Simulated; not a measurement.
The astatine anion At-, [Rn], held by a Watson sphere: a shell of charge +1 at radius R that stands for the Madelung well of a crystal (potential energy -1/R inside, -1/r outside, in hartree with lengths in bohr). Method: scalar-relativistic Kohn-Sham, PBE, spin-polarised, spherical densities, point nucleus; computed with a radial shooting solver on a logarithmic mesh with Libxc functionals. Response by self-consistent Sternheimer equations with the Hartree and adiabatic LDA kernel, the relativistic mass of each level held fixed and spin-orbit coupling left out. The sphere does not respond.

R (bohr)  e(5d) (eV)  e(6s) (eV)  e(6p) (eV)  <r> 6p (bohr)  sum of <r^2> (bohr^2)  X-ray form factor at sin(theta)/lambda = 0.1 1/angstrom  alpha (bohr^3)
2.76         -39.028     -19.442      -7.118          2.651                  85.19                                                   80.730           45.44
3.47         -38.402     -18.614      -6.476          2.731                  88.52                                                   80.609           54.26
3.73         -38.192     -18.348      -6.230          2.754                  89.54                                                   80.577           57.68
4.01         -37.970     -18.079      -5.969          2.776                  90.51                                                   80.548           61.33
4.69         -37.447     -17.486      -5.373          2.814                  92.38                                                   80.499           69.79
5.57         -36.832     -16.832      -4.703          2.844                  93.99                                                   80.465           79.22
6.17         -36.464     -16.452      -4.315          2.857                  94.70                                                   80.454           84.50
6.45         -36.307     -16.291      -4.151          2.861                  94.96                                                   80.450           86.65
6.59         -36.231     -16.214      -4.073          2.863                  95.08                                                   80.448           87.65

Timing: 9 timed runs behind this needed 0.52 to 0.55 s of wall time each (median 0.54 s), on one thread (processor not recorded).
